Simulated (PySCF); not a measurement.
**Computed structure and properties of Bi(CH3)2I**

System: Bi(CH3)2I (singlet); start: template (Cs). Method: PySCF 2.14.0, RKS BP86, Bi def2-SVP with ECP60, C def2-SVP, H def2-SVP, I def2-SVP with ECP28; non-relativistic Hamiltonian with scalar-relativistic core potentials where named; density fitting; no spin-orbit coupling.

Input of the relaxation:

```python
mol = gto.M(atom='''
Bi     0.41192     0.71332     0.39992
C      2.57212     0.71313    -0.38669
H      2.56189     0.71312    -1.47669
H      3.08941     1.60305    -0.02819
H      3.08925    -0.17693    -0.02820
C     -0.66802     2.58421    -0.38667
H     -0.66293     2.57534    -1.47667
H     -1.69740     2.58720    -0.02817
H     -0.15581     3.47707    -0.02817
I     -0.90781    -1.57205    -0.56108''',
    basis={'Bi': 'def2-SVP', 'C': 'def2-SVP', 'H': 'def2-SVP', 'I': 'def2-SVP'},
    ecp={'Bi': 'def2-SVP', 'I': 'def2-SVP'},
    charge=0, spin=0)
mf = dft.RKS(mol, xc='B88,P86')
mf.grids.atom_grid = (50, 194)
mf = mf.density_fit()  # fitting sets: Bi def2-universal-JKFIT, C def2-universal-JKFIT, H def2-universal-JKFIT, I def2-universal-JKFIT
mf.conv_tol = 1e-08; mf.max_cycle = 55
mf.kernel(dm0)  # dm0: converged density of the start geometry
# quasi-Newton relaxation in Cartesian coordinates to a largest gradient under 0.00045 Eh/bohr, steps kept in the point group
```

Run from Python with OMP_NUM_THREADS=2; the lines above give its settings. Where DIIS fails, smearing, a level shift and second-order steps follow.
It took 42 s on 2 threads of Intel(R) Xeon(R) 6975P-C (Granite Rapids), on a shared host, from the converged density of the start.

Course of the relaxation:

| step | energy above end (eV) | largest force component within the symmetry (eV/Å) |
| --- | --- | --- |
| 0 | 0.5037 | 2.347 |
| 1 | 0.1378 | 0.410 |
| 2 | 0.0748 | 0.247 |
| 3 | 0.0399 | 0.348 |
| 4 | 0.0111 | 0.234 |
| 5 | 0.0028 | 0.091 |
| 6 | 0.0006 | 0.056 |
| 7 | -0.0001 | 0.020 |
| 8 | 0.0000 | 0.017 |

Relaxed geometry (Cs):

```xyz
10

Bi    0.4276    0.7405    0.8293
C     2.3887    0.7897   -0.3817
H     2.1494    0.8701   -1.4584
H     2.9762    1.6707   -0.0513
H     2.9567   -0.1397   -0.1836
C    -0.5101    2.4636   -0.3817
H    -0.3207    2.2965   -1.4584
H    -1.5989    2.4910   -0.1835
H    -0.0406    3.4128   -0.0512
I    -0.7956   -1.3778   -0.6801
```

| contact | Å |
| --- | --- |
| Bi1–C2 (CH3) | 2.305 |
| Bi1–C6 (CH3) | 2.305 |
| Bi1–I10 (I) | 2.874 |

On the finer grid (75, 302):

* HOMO: -5.78 eV
* LUMO: -2.67 eV
* Dipole about the centre of mass: 3.39 D
* Set of Mulliken populations of Bi1 outside the core potential: s 3.91, p 8.49, d 10.14
* D3(BJ) dispersion energy (not in the energies): -0.508 eV

```csv
atom,Mulliken (e),Löwdin (e),spin (e)
Bi1,0.47,0.49,0.00
C2,-0.33,-0.26,0.00
H3,0.09,0.04,0.00
H4,0.07,0.03,0.00
H5,0.08,0.04,0.00
C6,-0.33,-0.26,0.00
H7,0.09,0.04,0.00
H8,0.08,0.04,0.00
H9,0.07,0.03,0.00
I10,-0.27,-0.19,0.00
```

A rough frequency check found all modes real, so this is a minimum.

Taking off one CH3 (charge -1, singlet; the rest: singlet) in vacuum, both parts rigid, costs 10.82 eV; the small basis without counterpoise inflates it. Most of it is the attraction of opposite charges; other ways to part are cheaper, and one spin state was tried for the rest.

Rigid scan of CH3 along the line from its metal:

```
distance to C2 (Å)  energy (eV)
              2.01        0.699
              2.11        0.268
              2.21        0.058
              2.31        0.000
              2.41        0.044
              2.51        0.157
              2.71        0.496
              3.01        1.093
              3.41        1.813
              3.91        2.469
```

Taking off one I (charge -1, singlet; the rest: singlet) in vacuum, both parts rigid, costs 7.09 eV; the small basis without counterpoise inflates it. Most of it is the attraction of opposite charges; other ways to part are cheaper, and one spin state was tried for the rest.

Rigid scan of I along the line from its metal:

| distance to I10 (Å) | energy (eV) |
| --- | --- |
| 2.57 | 0.492 |
| 2.67 | 0.193 |
| 2.77 | 0.044 |
| 2.87 | 0.000 |
| 2.97 | 0.031 |
| 3.07 | 0.111 |
| 3.27 | 0.359 |
| 3.57 | 0.803 |
| 3.97 | 1.350 |
| 4.47 | 1.862 |

One start shape was tried, so this needn't be the lowest isomer.
